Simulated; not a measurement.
All numbers were calculated with an electronic-structure code.

Basis-set series for `C[N]=[W]([CH3])(=[N]C)[O]C`. Charge 0, multiplicity 1. W: def2 effective core potential. The structure was optimised at the PBE0-D4/def2-TZVP level. It is one conformer, not always the lowest.

Cartesian coordinates in Å:
```
C -0.984 -2.152 1.377
N -0.856 -0.937 0.657
W -0.112 0.304 -0.335
C -1.207 0.203 -2.161
N 1.517 -0.133 -0.812
C 2.792 -0.737 -0.933
O -0.241 2.025 0.436
C -0.676 2.627 1.621
H -1.825 -2.737 0.988
H -0.081 -2.770 1.305
H -1.182 -1.958 2.437
H -0.807 0.935 -2.870
H -2.263 0.424 -1.974
H -1.142 -0.785 -2.619
H 3.019 -0.927 -1.988
H 2.843 -1.696 -0.405
H 3.580 -0.086 -0.539
H 0.180 2.862 2.261
H -1.193 3.560 1.380
H -1.363 1.977 2.173
```

| functional | basis | functions | energy (Eh) | HOMO (eV) | LUMO (eV) |
| --- | --- | --- | --- | --- | --- |
| PBE0-D4 | def2-SVP | 190 | -410.88744 | -6.52 | -0.54 |
| PBE0-D4 | def2-TZVPP | 441 | -411.29938 | -6.56 | -0.61 |
| ωB97M-V | def2-SVP | 190 | -411.01075 | -8.73 | 1.43 |
| ωB97M-V | def2-TZVPP | 441 | -411.44158 | -8.78 | 1.39 |

(1) Give the rows for def2-QZVPP. (Best estimate.)

## Answers

(1) The calculation gave: 
```json
{"functional": "PBE0-D4", "basis": "def2-QZVPP", "functions": "840", "energy (Eh)": "-411.31974", "HOMO (eV)": "-6.58", "LUMO (eV)": "-0.64"}
{"functional": "ωB97M-V", "basis": "def2-QZVPP", "functions": "840", "energy (Eh)": "-411.46129", "HOMO (eV)": "-8.79", "LUMO (eV)": "0.98"}
```

Positive LUMOs are unbound and depend on the basis.

Wall-clock times of runs on this molecule (20 atoms): PBE0-D4/def2-SVP single point, 6.5 s on 5 threads; B97M-V/def2-TZVPP single point, 12 s on one NVIDIA H100 GPU, with 5 threads; PBE0-D4/def2-TZVPP single point, 14 s on one NVIDIA H100 GPU, with 5 threads; PBE0-D4/def2-TZVP relaxation, 2.4 min on one NVIDIA H100 GPU, with 5 threads. The processor was AMD EPYC 7R13. The hosts and some GPUs were shared, so the times are rough. The program was a development build.
